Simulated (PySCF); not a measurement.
A PySCF script (with the pyscf-properties extension) for the NMR shieldings of SMILES C[Se][Si@H](O)C(C)(C)C, C5H14OSeSi, on a GFN2-xTB geometry:

```python
import basis_set_exchange as bse
import numpy as np
from pyscf import gto, dft
from pyscf.prop import nmr

atoms = """
C     3.644154    0.226222   -0.765959
Se    2.229570    0.775232    0.458093
Si    0.573783   -0.454132   -0.550353
O     0.493431   -0.070672   -2.129025
C    -1.050935   -0.132189    0.409083
C    -0.857532   -0.480067    1.882667
C    -2.155650   -1.004458   -0.180190
C    -1.452394    1.339377    0.294812
H     4.533667    0.799118   -0.524449
H     3.331184    0.426535   -1.785943
H     3.834146   -0.833943   -0.630580
H     0.966069   -1.855294   -0.651110
H     0.298849    0.818337   -2.418858
H    -1.772360   -0.295171    2.444244
H    -0.589242   -1.527879    2.000092
H    -0.062532    0.128144    2.314360
H    -1.912580   -2.058804   -0.073323
H    -3.099746   -0.817940    0.330849
H    -2.292026   -0.794348   -1.238713
H    -2.346751    1.533913    0.885981
H    -0.655446    1.984370    0.665947
H    -1.668070    1.608231   -0.738474
"""
names = dict.fromkeys(["C", "Se", "Si", "O", "H"], "pcSseg-1")
basis = {el: gto.basis.parse(bse.get_basis(n, elements=[el], fmt="nwchem")) for el, n in names.items()}
mol = gto.M(atom=atoms, basis=basis, charge=0, verbose=0)
mf = dft.RKS(mol, xc="PBE0")
mf.grids.level = 2
mf.grids.alignment = dft.numint.BLKSIZE   # the property module wants whole blocks of grid points
mf.conv_tol = 1e-9
mf.kernel()

calc = nmr.RKS(mf)   # GIAO
C = mf.mo_coeff
Co = C[:, mf.mo_occ > 0]
resp = mf.gen_response(singlet=True, hermi=2)
def vind(x):   # induced exchange potential for any number of trial vectors
    d = np.einsum("pi,xij,qj->xpq", C, 2 * x.reshape(-1, C.shape[1], Co.shape[1]), Co, optimize=True)
    return np.einsum("xpq,pi,qj->xij", resp(d - d.transpose(0, 2, 1)), C, Co, optimize=True).ravel()
mo1, _ = nmr.rhf.solve_mo1(calc, with_cphf=vind)
sigma = calc.kernel(mo1)
for i, s in enumerate(sigma):   # ppm
    print("%2d %-2s %9.2f" % (i, mol.atom_pure_symbol(i), np.trace(s) / 3))
```

Q: Give the expected output.

A: 
```
 0 C     180.35
 1 Se   1996.09
 2 Si    326.61
 3 O     294.30
 4 C     162.29
 5 C     159.12
 6 C     159.35
 7 C     159.24
 8 H      29.96
 9 H      29.54
10 H      29.67
11 H      26.43
12 H      30.51
13 H      31.03
14 H      30.75
15 H      30.66
16 H      30.62
17 H      30.87
18 H      30.32
19 H      30.97
20 H      30.42
21 H      30.77
```

These numbers come from an equivalent density-fitted implementation of the same equations, which agrees with the script to about 0.01 ppm for H and up to a few tenths of a ppm for heavy atoms, so last digits may differ.

Relativistic effects, spin–orbit coupling among them, are left out; they matter for Se and for the light atoms bonded to it.

Size and cost of the density-fitted run: 237 basis functions, 92 s wall time on 1 thread of an Arm Neoverse V1, shared host; peak memory 1 GiB.
